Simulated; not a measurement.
All-electron atom: Md3+ in [Hg] 5f12 6p5.5 7s0.5 (fractional occupations, a model configuration).

All-electron calculation, Dirac Kohn-Sham, OLYP, spin-unpolarised, spherical densities, point nucleus; open shells are shared between the two j in proportion to 2j + 1. Program: a radial shooting solver on a logarithmic mesh with Libxc functionals.

Energy parts (eV):
part                       energy
total                  -975984.06
kinetic                1276064.87
electron-nucleus      -2592071.47
Hartree                 355886.76
exchange-correlation    -15864.22

Orbitals (lengths in bohr, moments of r in powers of bohr; <r^-3> diverges for s and p1/2; r(90%) holds 90 % of the orbital's charge):
orbital,occ.,eigenvalue (eV),<r^-3>,r(90%),<r^4>
1s1/2,2,-146262.5,-,0.0221,1.161e-07
2s1/2,2,-28372.23,-,0.0775,0.00001496
2p1/2,2,-27418.87,-,0.0665,8.313e-06
2p3/2,4,-21250.54,49870,0.0819,0.00001880
3s1/2,2,-7391.863,-,0.188,0.0005325
3p1/2,2,-6962.841,-,0.181,0.0004444
3p3/2,4,-5506.340,12900,0.209,0.0008027
3d3/2,4,-4861.838,2320,0.186,0.0004950
3d5/2,6,-4584.586,1680,0.194,0.0005816
4s1/2,2,-2004.441,-,0.393,0.01033
4p1/2,2,-1806.851,-,0.393,0.01029
4p3/2,4,-1409.291,3586,0.448,0.01734
4d3/2,4,-1106.162,617.9,0.449,0.01722
4d5/2,6,-1036.095,433.7,0.464,0.01972
4f5/2,6,-636.2216,113.2,0.455,0.01807
4f7/2,8,-616.6158,104.5,0.463,0.01927
5s1/2,2,-487.4241,-,0.783,0.1663
5p1/2,2,-405.7014,-,0.812,0.1917
5p3/2,4,-301.5787,932.4,0.929,0.3280
5d3/2,4,-184.1682,138.4,1.03,0.4975
5d5/2,6,-168.8203,95.12,1.07,0.5812
5f5/2,5.14286,-39.4411,14.02,1.59,2.938
5f7/2,6.85714,-37.1310,12.55,1.64,3.362
6s1/2,2,-94.0802,-,1.72,3.821
6p1/2,1.83333,-69.1848,-,1.91,5.858
6p3/2,3.66667,-52.0166,144.7,2.27,11.55
7s1/2,0.5,-25.6547,-,4.14,126.4

The highest occupied level is 7s1/2 at -25.655 eV. Summed over all electrons, <r^2> = 50.18 bohr^2, which gives a Langevin (diamagnetic) susceptibility term of -39.7 x 10^-6 cm^3/mol. The density falls to 0.001 e/bohr^3 at r = 3.67 bohr.

Timing: the run behind this took 0.3 s of wall time on one thread (processor not recorded).
